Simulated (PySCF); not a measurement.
Electron correlation in Rn (radon, neutral)

[Xe] 4f14 5d10 6s2 6p5 6d1, one real determinant (an excited configuration). Computed with PySCF 2.14 in aug-cc-pwCVDZ-PP with ECP60MDF, with a scalar-relativistic core potential. Frozen: 5s2 5p6 5d10; 8 electrons correlated.

MP2 pair energies summed by pair of shells (mhartree):

```
 pair  energy  share (%)
6p-6p  -46.17       58.9
6s-6p  -21.73       27.7
6s-6s   -4.59        5.9
6p-6d   -4.54        5.8
6s-6d   -1.37        1.8
```

Total MP2 correlation energy: -78.40 mhartree.

Same-spin part -20.31 and opposite-spin part -58.09 mhartree; SCS-MP2 scales them by 1/3 and 6/5 to -76.48 mhartree.

The reference is one real determinant that mixes LS terms of this configuration.
